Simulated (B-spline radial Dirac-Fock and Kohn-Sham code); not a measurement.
**Md⁺: non-radiative channels of the 2s vacancy**

System: Md⁺ in the configuration [Rn] 5f13 7s1.

The run's input, task.json:

```json
{"items": [{
  "Z": 101,
  "q": 1,
  "cfg": [[1, 0, 2], [2, 0, 2], [2, 1, 6], [3, 0, 2], [3, 1, 6], [3, 2, 10], [4, 0, 2], [4, 1, 6], [4, 2, 10], [4, 3, 14], [5, 0, 2], [5, 1, 6], [5, 2, 10], [5, 3, 13], [6, 0, 2], [6, 1, 6], [7, 0, 1]],
  "A": 258,
  "rrms": 5.8921,
  "do": ["binding", "quiet", "decay"],
  "holes": ["K", "L1", "L2", "L3", "M1", "M2", "M3", "M4", "M5", "N1", "N2", "N3", "N4", "N5", "N6", "N7"]
}]}
```

Run with: `python xray_run.py task.json out`

Method: independent-particle rates on relativistic LDA orbitals of the hole state (multipoles up to L = 3, Coulomb Auger matrix elements, transition energies from Dirac-Fock). Computed with a B-spline atomic structure program. Kinetic energies are configuration averages from the vacuum level; the two-hole energies are estimated from single-hole states.

```
transition  kinetic energy (eV)  width (meV)  share (%)
   L1-L2N6                    –          194        1.4
   L1-L2N7                    –          261        1.9
   L1-L2O1                444.7         97.9        0.7
   L1-L2O2                531.3         68.0        0.5
   L1-L3M3               1338.8          406        3.0
   L1-L3M4               1984.7         3340       24.4
   L1-L3M5               2272.2         3890       28.5
   L1-L3N1               4940.3          252        1.8
   L1-L3N2               5140.9          101        0.7
   L1-L3N3               5549.2          111        0.8
   L1-L3N4               5864.9          573        4.2
   L1-L3N5               5939.2          656        4.8
   L1-L3N6                    –          321        2.4
   L1-L3N7                    –          375        2.7
   L1-L3O4               6847.2          120        0.9
   L1-L3O5               6863.6          135        1.0
   L1-M1M1              13385.7         94.3        0.7
   L1-M1M2              13838.1          201        1.5
   L1-M1M3              15294.8          260        1.9
   L1-M1M4              15945.0          183        1.3
   L1-M1M5              16220.8          206        1.5
   L1-M2M5              16650.2         95.8        0.7
   L1-M4M5              18764.8          268        2.0
   L1-M1N3              19464.9         70.6        0.5
```

A dash stands for an energy that rests on an unreliable hole state.

Coster-Kronig rates are the weakest part of this model and often come out 1.5 to 2.5 times too large. The listed channels hold 90 % of the non-radiative rate. Summed by principal shells, of 13.7 eV in all: LLM 55.9 %, LLN 20.8 %, LMM 10.5 %, LLO 5.5 %, LMN 4.8 %, LMO 1.1 %.
